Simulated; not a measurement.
Values are calculated unless marked as measured or tabulated.
Bk+, 96 electrons, occupied as [Rn] 5f9 7s1 (the NIST ground configuration). Level of theory: Dirac Kohn-Sham, PBE, spin-unpolarised, spherical densities, point nucleus; open shells fill j = l - 1/2 first (a radial shooting solver on a logarithmic mesh with Libxc functionals). Some entries of the table are withheld. Estimate them.

orbital  occ.  eigenvalue (hartree)  <1/r> (bohr^-1)
1s1/2       2             -4851.491            136.2
2s1/2       2             -924.8134            34.81
2p1/2       2             -892.8213            34.64
2p3/2       4             -708.9800            24.24
3s1/2       2             -237.4690            12.56
3p1/2       2             -223.0092            12.44
3p3/2       4             -180.0540            9.677
3d3/2       4             -157.8161              (1)
3d5/2       6             -149.3891              (2)
4s1/2       2             -62.47445            5.385
4p1/2       2             -55.87427            5.264
4p3/2       4             -44.37803            4.319
4d3/2       4             -34.07932            4.144
4d5/2       6             -32.00919            3.960
4f5/2       6             -18.44490              (3)
4f7/2       8             -17.88174              (4)
5s1/2       2             -14.32045            2.425
5p1/2       2             -11.66250            2.309
5p3/2       4              -8.77421            1.951
5d3/2       4              -4.91928            1.730
5d5/2       6              -4.49045            1.658
6s1/2       2              -2.22415            1.008
6p1/2       2                   (5)           0.8886
6p3/2       4                   (6)           0.7311
5f5/2       6                   (7)            1.110
7s1/2       1              -0.33958           0.3447
5f7/2       3                   (8)            1.071
6d3/2       0              -0.25338           0.4375
6d5/2       0              -0.23215           0.4081
7p1/2       0              -0.21613           0.2729
7p3/2       0              -0.17928           0.2357

Answer. 
(1) 3d3/2 <1/r> (bohr^-1): 9.581
(2) 3d5/2 <1/r> (bohr^-1): 9.058
(3) 4f5/2 <1/r> (bohr^-1): 3.712
(4) 4f7/2 <1/r> (bohr^-1): 3.643
(5) 6p1/2 eigenvalue (hartree): -1.45085
(6) 6p3/2 eigenvalue (hartree): -1.00676
(7) 5f5/2 eigenvalue (hartree): -0.38702
(8) 5f7/2 eigenvalue (hartree): -0.33385

Run time: the calculation behind this took 0.27 s of wall time on one thread (processor not recorded).
